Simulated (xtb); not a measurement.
H₅GeSi (SMILES [SiH2][GeH3]), doublet, at a GFN2-xTB geometry, atoms displaced at random by about 0.06 Å a coordinate; GFN2-xTB in xtb.

A correct input:

Here is a job for xtb.
```
$ xtb mol.xyz --gfn 2 --chrg 0 --uhf 1 --ohess --json

# file mol.xyz
7

Si     1.52239421    -0.08951802     0.20141067
Ge    -0.64228405    -0.02002386    -0.05456146
H      2.36550544     1.04154629    -0.21686267
H      2.11551986    -1.33247961    -0.22446256
H     -1.51149546    -0.28685427     1.06784362
H     -1.24595363     1.42562269    -0.27255794
H     -1.40090040    -0.68343201    -1.20903628
```

The optimisation converges to -6.14278 Eh, at a structure with one small imaginary frequency (42i cm⁻¹), so not a true minimum.

Edit:
```diff
-$ xtb mol.xyz --gfn 2 --chrg 0 --uhf 1 --ohess --json
+$ xtb mol.xyz --gfn 3 --chrg 0 --uhf 1 --ohess --json
```

Problem. Predict the outcome of the edited job.

Solution. --gfn 3 names no method. The program accepts it and gives the same energy as the correct input, -6.14278 Eh, so here the slip does no harm.

Edit:
```diff
-$ xtb mol.xyz --gfn 2 --chrg 0 --uhf 1 --ohess --json
+$ xtb mol.xyz --gfn 2 --chrg 0 --uhf 1 --ohess --iterations 3 --json
```

Problem. What does the program do after this edit?

Solution. --iterations 3 is too few SCF cycles. The run doesn't converge: `-1- scf: Self consistent charge iterator did not converge`.

Edit:
```diff
-$ xtb mol.xyz --gfn 2 --chrg 0 --uhf 1 --ohess --json
+$ xtb mol.xyz --gfn 2 --chrg 0 --uhf 1 --ohess --optimise --json
```

Problem. What happens when this is run?

Solution. An option is misspelt. The program ignores the option; the run is otherwise unchanged.
